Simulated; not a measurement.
Reactions of C2H6N2O (`CNC(=N)O`).

Gas-phase electronic energies from the program, PBE0-D4/def2-TZVP geometries. CCSD(T)/CBS adds triple-zeta CCSD(T) − MP2 to the extrapolated MP2 energy (def2 sets, frozen cores). This one scheme is used for every species. DFT in def2-TZVPP. Triplets are unrestricted, without spin–orbit coupling. Each species was taken in one conformer, which may not be the lowest.

| reaction | PBE0-D4 (kJ/mol) | CCSD(T)/CBS(def2) (kJ/mol) |
| --- | --- | --- |
| `CNC(=N)O` + CH₄ → `CNC(C)=N` + H₂O | 11 | -1 |
| `CNC(=N)O` → `[CH2]` (triplet) + `N=C(N)O` | 409 | 411 |
| `CNC(=N)O` + `[NH2][AlH][Cl]` → `C[NH][AlH][Cl]` + `N=C(N)O` | 16 | 19 |
| `CNC(=N)O` + CH₃OH → `COC(=N)O` + CH₃NH₂ | 12 | 12 |
| `CNC(=N)O` → `NC1NCO1` | 121 | 122 |
| `CNC(=N)O` + H₂S → `N=C(O)S` + CH₃NH₂ | 37 | 34 |
| `CNC(=N)O` + H₂ → `CNC=N` + H₂O | -32 | -42 |
| `CNC(=N)O` → `NC(N)=CO` | 71 | 67 |
| `CNC(=N)O` → `CNC(N)=O` | -73 | -68 |
| `CNC(=N)O` + `BC(O)[SiH3]` → `BC([SiH3])OC` + `N=C(N)O` | 16 | 19 |

Largest T1 diagnostic: 0.014, for `N=C(O)S`.

Wall-clock times of runs on species here (2 to 14 atoms): PBE0-D4/def2-TZVPP single point (20 runs), 0.05 to 6.5 s each; CCSD(T)/def2-TZVPP single point (20 runs), 0.1 s to 7.9 min each. They ran on 2 to 4 threads of various AMD EPYC and Arm Neoverse processors (where recorded). Some hosts were shared, and the program was a development build.
